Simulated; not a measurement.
Reactions of CH₅F₂GeN, SMILES `[CH3][Ge]([NH2])([F])[F]`.

Calculated with an electronic-structure code (gas phase, PBE0-D4/def2-TZVP geometries, no zero-point term in ΔE). CCSD(T)/CBS adds triple-zeta CCSD(T) − MP2 to the extrapolated MP2 energy (def2 sets, frozen cores). This one scheme is used for every species. Functionals use def2-TZVPP. B3LYP here is the variant with VWN-RPA as its local correlation; programs differ in this. Open shells (•) are unrestricted, without spin–orbit coupling. For Br, Ge outer-core shells are correlated without core-valence functions, which leaves a few kJ/mol of doubt a bond. Scalar relativity is left out up to krypton. One conformer a species, not always the lowest.

```
                                                            reaction  B3LYP-D4 (kcal/mol)  PBE0-D4 (kcal/mol)
`[CH3][Ge]([NH2])([F])[F]` + CH₃SH → `C[S][Ge]([CH3])([F])[F]` + NH₃                 -7.1                -7.5
  `[CH3][Ge]([NH2])([F])[F]` + HCl → `[CH3][Ge]([F])([F])[Cl]` + NH₃                -13.3               -13.6
                  `[CH3][Ge]([NH2])([F])[F]` → `[F][Ge][F]` + CH₃NH₂                 29.7                35.9
                  `[CH3][Ge]([NH2])([F])[F]` → `CF` + `[NH2][Ge][F]`                 43.8                50.1
   `[CH3][Ge]([NH2])([F])[F]` + H–F → `[CH3][Ge]([F])([F])[F]` + NH₃                -12.3               -11.1
  `[CH3][Ge]([NH2])([F])[F]` + HBr → `[CH3][Ge]([F])([F])[Br]` + NH₃                -14.7               -15.1
`[CH3][Ge]([NH2])([F])[F]` + HCl → `[CH3][Ge]([NH2])([F])[Cl]` + H–F                 -0.9                -2.5
                   `[CH3][Ge]([NH2])([F])[F]` → `C[NH][GeH]([F])[F]`                 20.4                21.0
   `[CH3][Ge]([NH2])([F])[F]` + H–F → `[NH2][Ge]([F])([F])[F]` + CH₄                -15.6               -13.8
        `[CH3][Ge]([NH2])([F])[F]` → `[CH3]`• + `[NH2][Ge]([F])[F]`•                 81.2                85.0
```

Question: Give the CCSD(T)/CBS values in the same order. (Estimate.)

Answer: the program gave: -6.2, -12.1, 36.6, 50.9, -10.4, -13.6, -1.6, 21.8, -13.2, 91.2 kcal/mol.

Largest T1 diagnostic: 0.015, for `[F][Ge][F]`.

Wall-clock times of runs on species here (2 to 12 atoms): PBE0-D4/def2-TZVPP single point (20 runs), 0.15 to 7.5 s each on 2 to 4 threads, plus one NVIDIA H100 GPU for one of the runs; PBE0-D4/def2-TZVP vibrational analysis (20 runs), 1.2 s to 5 min each on 2 to 4 threads, plus one NVIDIA H100 GPU for one of the runs. They ran on various AMD EPYC, Arm Neoverse and Intel Xeon processors (where recorded). Some hosts and some GPUs were shared with other jobs. The program was a development build.
